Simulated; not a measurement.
A geometry relaxed with B3LYP-D3(BJ)/def2-TZVP, charge 0, multiplicity 1:

```xyz
10

C      1.3885    -0.1208    -0.2820
N      0.4614     0.8182    -0.8855
C     -0.7713     0.6838    -0.6161
N     -1.3602    -0.2369     0.2206
H      1.1695    -1.1634    -0.5562
H      2.3991     0.0999    -0.6221
H      1.3829    -0.0593     0.8146
H     -1.4795     1.3868    -1.0526
H     -0.8350    -1.0445     0.5094
H     -2.3554    -0.3638     0.1629
```

Problem. Write the SMILES and the bond lengths and angles.

Solution. `C/N=C\N`
Bond lengths (Å): C1–N2 1.451, C1–H5 1.100, C1–H6 1.089, C1–H7 1.098, N2–C3 1.269, C3–N4 1.376, C3–H8 1.089, N4–H9 1.006, N4–H10 1.005. Angles (°): N2–C1–H5 112.5, N2–C1–H6 109.4, N2–C1–H7 112.1, H5–C1–H6 107.4, H5–C1–H7 107.5, H6–C1–H7 107.8, C1–N2–C3 117.6, N2–C3–N4 128.0, N2–C3–H8 118.6, N4–C3–H8 113.4, C3–N4–H9 119.2, C3–N4–H10 118.2, H9–N4–H10 115.6.
